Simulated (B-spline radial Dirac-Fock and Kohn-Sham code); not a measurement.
Level of theory: relaxed Dirac-Fock hole states (ΔSCF) with Breit and QED corrections and a finite nucleus; a radial finite-basis atomic code. Correlation and solid-state effects are left out.

**Question.** Identify the element and charge state from the binding energies below (tabulated ground configuration; the least bound level is included).

```
level  binding energy (eV)
2p3/2              30376.5
   3s              14411.9
3p3/2              11743.9
3d3/2              11077.3
3d5/2              10679.8
   4s               7046.8
   4p               6333.8
```

**Answer.** Hs⁷⁶⁺: Z = 108 with 32 electrons, [Ar] 3d10 4s2 4p2.

**Question.** An atom or ion in its tabulated ground configuration has these computed binding energies (the last is its least bound level). Which is it?

| level | binding energy (eV) |
| --- | --- |
| 2s | 15083.3 |
| 2p1/2 | 14559.4 |
| 2p3/2 | 13285.9 |
| 3s | 5696.6 |
| 3p1/2 | 5478.0 |
| 3p3/2 | 5162.9 |
| 3d | 4838.7 |

**Answer.** Ta⁵²⁺: Z = 73 with 21 electrons, [Ar] 3d3.

**Question.** An atom or ion in its tabulated ground configuration has these computed binding energies (the last is its least bound level). Which is it?

```tsv
level	binding energy (eV)
K	89728.2
L2	16932.9
M2	5263.2
N1	2404.9
N2	2271.1
N3	2120.7
N4,5	1895.4
```

**Answer.** Pb³⁹⁺: Z = 82 with 43 electrons, [Kr] 4d7. The hydrogen-like estimate √(E/Ry) = 81.2 for the K level lies 0.8 below Z (screening lowers it, relativity raises it); the outermost level, at 1895.4 eV, fixes the charge.
